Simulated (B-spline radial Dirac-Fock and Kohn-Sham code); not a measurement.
# Elastic scattering of 50.6 keV electrons by neutral uranium

Model: relativistic (Dirac) partial waves in the static field of the Dirac-Fock atom with Furness-McCarthy exchange, without polarisation or absorption potentials. Program: a radial atomic solver.

The run's input, task.json:

```json
{"items": [{
  "Z": 92,
  "q": 0,
  "cfg": [[1, 0, 2], [2, 0, 2], [2, 1, 6], [3, 0, 2], [3, 1, 6], [3, 2, 10], [4, 0, 2], [4, 1, 6], [4, 2, 10], [4, 3, 14], [5, 0, 2], [5, 1, 6], [5, 2, 10], [5, 3, 3], [6, 0, 2], [6, 1, 6], [6, 2, 1], [7, 0, 2]],
  "A": 238,
  "rrms": 5.8571,
  "do": "elastic",
  "energies": [[50600.0, 0]],
  "theta": [5, 10, 15, 20, 25, 30, 35, 40, 45, 50, 55, 60, 65, 70, 75, 80, 85, 90, 95, 100, 105, 110, 115, 120, 125, 130, 135, 140, 145, 150, 155, 160, 165, 170, 175]
}]}
```

Launch: `python xray2_run.py task.json out`

```
θ (°)  dσ/dΩ (a₀²/sr)  Sherman function
    5            6.40             0.000
   10           0.756             0.000
   15           0.212            -0.002
   20          0.0854            -0.003
   25          0.0403             0.001
   30          0.0215             0.013
   35          0.0127             0.032
   40         0.00807             0.056
   45         0.00546             0.079
   50         0.00389             0.096
   55         0.00291             0.099
   60         0.00226             0.087
   65         0.00181             0.056
   70         0.00150             0.010
   75         0.00128            -0.049
   80         0.00111            -0.115
   85        0.000985            -0.185
   90        0.000889            -0.254
   95        0.000816            -0.316
  100        0.000759            -0.370
  105        0.000715            -0.412
  110        0.000681            -0.442
  115        0.000654            -0.459
  120        0.000634            -0.463
  125        0.000618            -0.457
  130        0.000606            -0.440
  135        0.000597            -0.415
  140        0.000591            -0.383
  145        0.000586            -0.345
  150        0.000583            -0.303
  155        0.000580            -0.257
  160        0.000579            -0.208
  165        0.000577            -0.158
  170        0.000577            -0.106
  175        0.000576            -0.053
```

The total elastic cross section is 1.71 a₀², the first transport cross section 0.0187 a₀² and the second, weighted with (3/2) sin²θ, 0.0369 a₀². The mean deflection is ⟨1 − cos θ⟩ = 0.0110, and 0.24 % of the collisions scatter beyond 90°.

Phase shifts modulo π (rad) for κ = −1 to −5: -0.763, 0.886, 0.079, -0.452, -0.834.

Values without a named source are computed, but for edge energies of neutral atoms, which are taken from tables.
